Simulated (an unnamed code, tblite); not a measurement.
Species of one formula, C$_{12}$H$_{16}$S$_{2}$V (doublet), each relaxed with r2SCAN-D4/def2-SVP in the unnamed code.

The xTB rows come from tblite. Correlated methods freeze 27 core orbitals; core or outer-core shells of V are correlated, in sets that lack core-valence functions. Single mean-field runs in def2-TZVP are fitted with def2-universal-jkfit.

Run but left out: HF/def2-SVP, PBE-QIDH/def2-TZVP, MP2/def2-SVP (A: ⟨S²⟩ 0.90 to 1.45, where a pure state has 0.75).

Other spin states weren't relaxed.

A: VCp2(SMe)2 (C12H16S2V)

B: V(C5H4Me)2(SH)2 (C₁₂H₁₆S₂V)

Estimate which lies lowest at each level, and how far above it the others are (eV).


| level | A | B |
| --- | --- | --- |
| GFN1-xTB | 0.82 | 0.00 |
| GFN2-xTB | 0.86 | 0.00 |
| PBE-D4/def2-SVP | 0.75 | 0.00 |
| PBE-D4/def2-TZVP | 0.61 | 0.00 |
| r2SCAN-D4/def2-TZVP | 0.66 | 0.00 |
| PBE0-D4/def2-SVP | 0.86 | 0.00 |
| PBE0-D4/def2-TZVP | 0.70 | 0.00 |
| RPA@PBE/def2-SVP | 0.90 | 0.00 |
Point groups (tolerance 0.1 Å): A not assigned, B not assigned. From def2-SVP to def2-TZVP the PBE0 values move by up to 0.16 eV, so results in the small set are rough.
